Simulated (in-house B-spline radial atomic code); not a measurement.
Values are calculated unless marked as measured or tabulated.
## Extrapolating the RPA correlation energy in partial waves: the rutherfordium ion Rf²⁺

All-electron RPA on PBE orbitals from a B-spline radial code for spherical atoms, scalar-relativistic (spin-free one-electron X2C), finite nucleus, configuration [Rn] 5f14 7s2. Without the two-electron picture change, the correlation of inner shells comes somewhat too large for so heavy an element. With empty states up to angular momentum L the sums are:

```json
{"L": "5", "E_c(L) (hartree)": "-8.396563"}
{"L": "6", "E_c(L) (hartree)": "-9.033240"}
{"L": "7", "E_c(L) (hartree)": "-9.376660"}
{"L": "8", "E_c(L) (hartree)": "-9.576028"}
```

For large l each further wave adds A/(l + 1/2)⁴, because the basis must build the cusp where two electrons meet.

Q: Estimate the limit from L = 7 and L = 8.

A: Wave 8 adds -0.199368, against a sum of (l + 1/2)⁻⁴ of 1.91569e-04, so A = -1040.7. The sum over l > 8 is ζ(4, 9.5) = 4.5445e-04, close to 1/(3 × 9³) = 4.5725e-04. The tail is -0.472957 and the limit -10.04899 hartree.

Q: How good is the estimate?

A: A run to L = 11 sums to -9.81445 and extrapolates to -9.97186 hartree, 18.20 millihartree from the run before, so it has not settled and is itself too deep. The estimate differs from that by -77.13 millihartree, while the bare sum at L = 8 misses 395.8 millihartree (4.0 %).

Run times: 7 timed runs behind this needed 6.7 to 13 s of wall time each (median 10 s), on one thread (processor not recorded).
